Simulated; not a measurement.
Compare A (`CO[SiH](N)F`) with its isomer B (`OCN[SiH2]F`).

Isolated molecules relaxed with PBE0-D4/def2-TZVP; ΔE leaves out vibrations. CCSD(T)/CBS adds triple-zeta CCSD(T) − MP2 to the extrapolated MP2 energy (def2 sets, frozen cores). DFT in def2-TZVPP. Each species was taken in one conformer, which may not be the lowest.

Problem. Which is lower in electronic energy at CCSD(T)/CBS, and by how much? (Best estimate.)

Solution. Computed: A, by 156.7 kJ/mol.

Problem. Give E(B) − E(A) in kJ/mol with CCSD/def2-TZVPP, MP2/def2-TZVPP, CCSD(T)/def2-SVP, r2SCAN-D4, ωB97M-V, HF/def2-TZVPP, B2PLYP. (An estimate is asked.)

Solution. The calculation gave: CCSD/def2-TZVPP 156.1, MP2/def2-TZVPP 157.1, CCSD(T)/def2-SVP 130.0, r2SCAN-D4 156.8, ωB97M-V 155.0, HF/def2-TZVPP 166.7, B2PLYP 157.0. None reverses the order clearly.

Problem. Does the order hold for the free energy at 298.15 K (harmonic terms from PBE0-D4)? (Estimate.)

Solution. Computed: Yes: G(B) − G(A) = +158.4 kJ/mol, for one conformer each. Modes under 60 cm⁻¹, often nearly free rotors, make the harmonic entropy too high.

Largest T1 diagnostic: 0.011.

From BLYP to BHLYP (50 % exact exchange), in def2-TZVPP and without D4, E(B) − E(A) moves by +12.1 kJ/mol. At CCSD(T), def2-SVP lies −26.7 kJ/mol from the extrapolated value and def2-TZVPP −3.2 kJ/mol.

Wall times of runs on species here (11 atoms): PBE0-D4/def2-TZVPP single point (2 runs), 1.5 to 2.7 s each; CCSD(T)/def2-SVP single point (2 runs), 3.2 to 9 s each; PBE0-D4/def2-TZVP relaxation (2 runs), 30 to 33 s each; PBE0-D4/def2-TZVP vibrational analysis (2 runs), 87 s to 4.8 min each. They ran on 4 threads of Arm Neoverse V1 (where recorded). Some hosts were shared, and the program was a development build.
